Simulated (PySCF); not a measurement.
C₇H₁₀S.
SMILES: `C=C[C@@H]1CCC(=S)C1`

Level: PBE0/def2-SVPD in PySCF, non-relativistic, on one gas-phase PBE0-D3(BJ)/def2-SVP geometry that isn't relaxed in the solvent. The solvent is an IEF-PCM continuum (cavity from Bondi-type radii × 1.2), and excitations are vertical TDDFT with non-equilibrium linear response and a frozen core. Only the electrostatic response of the medium enters.

Gas-phase singlets (H = HOMO, L = LUMO):

```
state  E (eV)  λ (nm)      f  leading configurations
   S1   2.506     495  0.000                H→L 100%
   S2   4.841     256  0.004               H-1→L 98%
   S3   5.479     226  0.074    H-2→L 51%, H→L+1 46%
   S4   5.599     221  0.256    H→L+1 52%, H-2→L 42%
   S5   5.792     214  0.027               H→L+2 91%
```

Problem. Give the list for acetone (ε = 20.49), n² = 1.85.

Solution. 
```
state  E (eV)  λ (nm)      f  leading configurations  change by rank (eV)
   S1   2.692     461  0.000                 H→L 99%               +0.186
   S2   4.585     270  0.004               H-1→L 99%               -0.256
   S3   5.397     230  0.335               H-2→L 95%               -0.082
   S4   5.952     208  0.124    H→L+1 84%, H→L+2 11%               +0.353
   S5   6.029     206  0.015               H-3→L 93%               +0.237
```

Problem. The ground-state energy changes by -0.228 eV from gas to acetone. By how much does the total energy of gas-phase S1 change?

Solution. E(S1) = E(S0) + excitation energy, so it changes by -0.228 + 0.186 = -0.042 eV: it is lowered less than the ground state, which is what a blue shift means. This is the vertical state, with the slow part of the continuum still set for S0.

Problem. How do the frontier levels move from gas to acetone?

Solution. 
```
orbital  gas (eV)  solvent (eV)  change (eV)
 LUMO+2      0.53          0.76        +0.23
 LUMO+1     -0.03          0.18        +0.21
   LUMO     -2.02         -2.08        -0.06
   HOMO     -6.28         -6.53        -0.25
 HOMO-1     -7.73         -7.55        +0.18
 HOMO-2     -8.03         -8.12        -0.09
 HOMO-3     -9.60         -9.24        +0.36
```

The HOMO–LUMO gap goes from 4.25 to 4.44 eV.

Time: 44 s wall. Hardware: an Arm Neoverse V1 with one thread (shared host). This is the whole response run at PBE0/def2-SVPD in acetone, SCF included.
